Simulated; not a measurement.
Results of a calculation; reference values are marked as such.
All-electron atom: neutral radium in [Xe] 4f14 5d10 6p6 7s2 7p2 (not the ground configuration). Code: a radial shooting solver on a logarithmic mesh with Libxc functionals. Model: scalar-relativistic Kohn-Sham, BLYP, spin-polarised, spherical densities, finite nucleus; open shells are filled with parallel spins first (spin-orbit coupling, left out, can overturn this in heavy ions); Fermi nuclear charge, rms radius 5.7211 fm.

Normalised radial functions P(r) = r R(r), r in bohr:

```
   r/bohr * 6p up, o 6p down (the largest magnitude, 0.791, reaches the edge; | marks zero, & curves that meet)
 0.002932                             &
  0.00407                             |&
 0.005649                             |&
 0.007842                             |&
  0.01089                             | &
  0.01511                             |  &
  0.02098                             |    &
  0.02912                             |    &
  0.04043                             |    &
  0.05612                             | &
  0.07791                          &  |
   0.1082                      &      |
   0.1501                        &    |
   0.2084                             |    &
   0.2893                             |         &
   0.4016                             | &
   0.5575                &            |
    0.774                &            |
    1.074                             |      &
    1.492                             |                         &
     2.07                             |                          &
    2.874                             |              &
     3.99                             |   &
    5.539                             |&
    7.689                             &
    10.67                             &
    14.82                             &
```

6p up: eigenvalue -25.309 eV, 4 radial nodes at r = 0.0631, 0.180, 0.419, 0.972 bohr, <r> = 1.96 bohr, 90 % of the charge inside 2.81 bohr. 6p down: eigenvalue -25.243 eV, 4 radial nodes at r = 0.0631, 0.180, 0.419, 0.972 bohr, <r> = 1.96 bohr, 90 % of the charge inside 2.80 bohr.

Timing: the calculation behind this took 0.31 s of wall time on one thread (processor not recorded).
